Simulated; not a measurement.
Reaction (formal exchange of groups at the Si–O bond): `[SiH3]OC1=CC1` + `F/C=C\S` → `F/C=C(\[SiH3])S` + `OC1=CC1`

Calculated with an electronic-structure code (gas phase, PBE0-D4/def2-TZVP geometries, no zero-point term in ΔE). CCSD(T)/CBS is the MP2 limit (def2-TZVPP, def2-QZVPP) plus CCSD(T) − MP2 in def2-TZVPP, frozen cores. Double bonds are as drawn, so ΔE can hold a change between cis and trans. DFT in def2-TZVPP. B3LYP here is the variant with VWN-RPA as its local correlation; programs differ in this. Each species was taken in one conformer, which may not be the lowest.

(1) Is it downhill or uphill in electronic energy at CCSD(T)/CBS, and by how much? (An estimate is asked.)

(2) What do these levels give: PBE-D4, B3LYP-D4, ωB97M-V, PBE, HF/def2-TZVPP, MP2/def2-TZVPP, SCS-MP2/def2-TZVPP, HF/def2-QZVPP, MP2/def2-QZVPP, SCS-MP2/def2-QZVPP, HF/CBS(def2), MP2/CBS(def2)? (Best estimate.)

Largest T1 diagnostic among the species: 0.013.

Results:

(1) Computed: Uphill: ΔE = +21.0 kcal/mol.

(2) The calculation gave: PBE-D4 17.7, B3LYP-D4 21.3, ωB97M-V 20.4, PBE 18.1, HF/def2-TZVPP 25.7, MP2/def2-TZVPP 21.2, SCS-MP2/def2-TZVPP 22.1, HF/def2-QZVPP 26.0, MP2/def2-QZVPP 21.3, SCS-MP2/def2-QZVPP 22.2, HF/CBS(def2) 26.1, MP2/CBS(def2) 21.2 kcal/mol.

In def2-TZVPP, CCSD(T) changes the Hartree–Fock value by −4.7 kcal/mol (the triples alone add −0.8 kcal/mol) and MP2 changes it by −4.5 kcal/mol. From PBE to PBE0 (25 % exact exchange), in def2-TZVPP and without D4, ΔE moves by +1.1 kcal/mol.

Wall-clock times of runs on species here (7 to 11 atoms): PBE-D4/def2-TZVPP single point (4 runs), 1.7 to 2.9 s each on 2 to 4 threads; B97M-V/def2-TZVPP single point (2 runs), 6 to 6.5 s each on 2 threads; MP2/def2-QZVPP single point (4 runs), 11 to 19 s each on 2 to 4 threads; CCSD(T)/def2-TZVPP single point (4 runs), 33 s to 2 min each on 2 to 4 threads. They ran on Arm Neoverse V1 or Arm Neoverse V2. The hosts were shared with other jobs. The program was a development build.
